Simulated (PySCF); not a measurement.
SMILES FC(F)(F)c1ccccc1-c1cccs1 (GFN2-xTB optimised geometry):

```
22

F     -0.230    -2.950     2.626
C     -0.527    -2.007     1.716
F     -0.784    -0.894     2.421
F     -1.702    -2.394     1.175
C      0.562    -1.839     0.694
C      1.469    -2.881     0.542
C      2.527    -2.769    -0.340
C      2.691    -1.600    -1.066
C      1.786    -0.568    -0.927
C      0.691    -0.667    -0.065
C     -0.246     0.444     0.000
C     -1.612     0.444     0.000
C     -2.166     1.741     0.013
C     -1.221     2.715     0.022
S      0.369     2.073     0.000
H      1.350    -3.778     1.130
H      3.223    -3.585    -0.450
H      3.523    -1.495    -1.745
H      1.907     0.339    -1.501
H     -2.211    -0.447    -0.036
H     -3.223     1.934     0.017
H     -1.357     3.778     0.042
```

Calculation: CAM-B3LYP/def2-SVP in PySCF.

What are the frontier orbital energies and the dipole moment?

HOMO-2 -9.12 eV, HOMO-1 -8.52 eV, HOMO -7.66 eV, LUMO -0.24 eV, LUMO+1 0.38 eV; dipole moment 2.25 D.

On the same geometry PBE/def2-SVP in PySCF gives HOMO-2 -6.81 eV, HOMO-1 -6.26 eV, HOMO -5.56 eV, LUMO -2.09 eV, LUMO+1 -1.64 eV; dipole moment 1.96 D.

Meta-Löwdin charges at CAM-B3LYP/def2-SVP: F1 -0.27, C2 0.75, F3 -0.26, F4 -0.27, C5 -0.05, C6 -0.09, C7 -0.10, C8 -0.08, C9 -0.10, C10 0.02, C11 -0.11, C12 -0.13, C13 -0.13, C14 -0.23, S15 0.25, H16 0.12, H17 0.11, H18 0.11, H19 0.11, H20 0.12, H21 0.11, H22 0.13.
